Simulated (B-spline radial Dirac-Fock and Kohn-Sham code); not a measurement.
# Width and fluorescence yield of the L1 (2s) hole, Er to Po

Level of theory: independent-particle radiative and Coulomb Auger rates from relativistic LDA hole-state orbitals, with Dirac-Fock energies; an atomic code on a B-spline grid. Free neutral atoms. Recommended widths: Campbell and Papp (2001); yields: xraylib tables.

| Z | element | Γ (eV) | recommended Γ | ω | Coster-Kronig yield | tabulated ω |
| --- | --- | --- | --- | --- | --- | --- |
| 68 | Er | 5.26 | 4.70 | 0.102 | 0.555 | 0.121 |
| 69 | Tm | 5.39 | 4.90 | 0.107 | 0.556 | 0.131 |
| 70 | Yb | 5.28 | 5.20 | 0.117 | 0.536 | 0.134 |
| 71 | Lu | 5.42 | 5.40 | 0.123 | 0.536 | 0.138 |
| 72 | Hf | ? | ? | ? | ? | ? |
| 73 | Ta | 5.71 | 6.00 | 0.134 | 0.536 | 0.144 |
| 74 | W | 5.86 | 6.30 | 0.139 | 0.535 | 0.130 |
| 75 | Re | 8.82 | 6.70 | 0.0989 | 0.683 | 0.0850 |
| 76 | Os | 9.75 | 7.20 | 0.0957 | 0.705 | 0.130 |
| 77 | Ir | 10.3 | 7.90 | 0.0969 | 0.712 | 0.145 |
| 78 | Pt | 11.7 | 8.80 | 0.0907 | 0.740 | 0.114 |
| 79 | Au | 13.6 | 9.80 | 0.0830 | 0.770 | 0.117 |
| 80 | Hg | 14.2 | 10.5 | 0.0849 | 0.772 | 0.121 |
| 81 | Tl | 14.3 | 11.1 | 0.0898 | 0.767 | 0.124 |
| 82 | Pb | 14.4 | 11.8 | 0.0944 | 0.763 | 0.128 |
| 83 | Bi | 14.6 | 12.3 | 0.0993 | 0.758 | 0.132 |
| 84 | Po | 14.8 | 12.7 | 0.104 | 0.753 | 0.135 |

Task: What does the model give for Hf?

Result: Γ = 5.57 eV, ω = 0.128, Coster-Kronig yield 0.536; the recommended width is 5.70 eV; the tabulated yield is 0.141.

Values without a named source are computed, but for edge energies of neutral atoms, which are taken from tables.
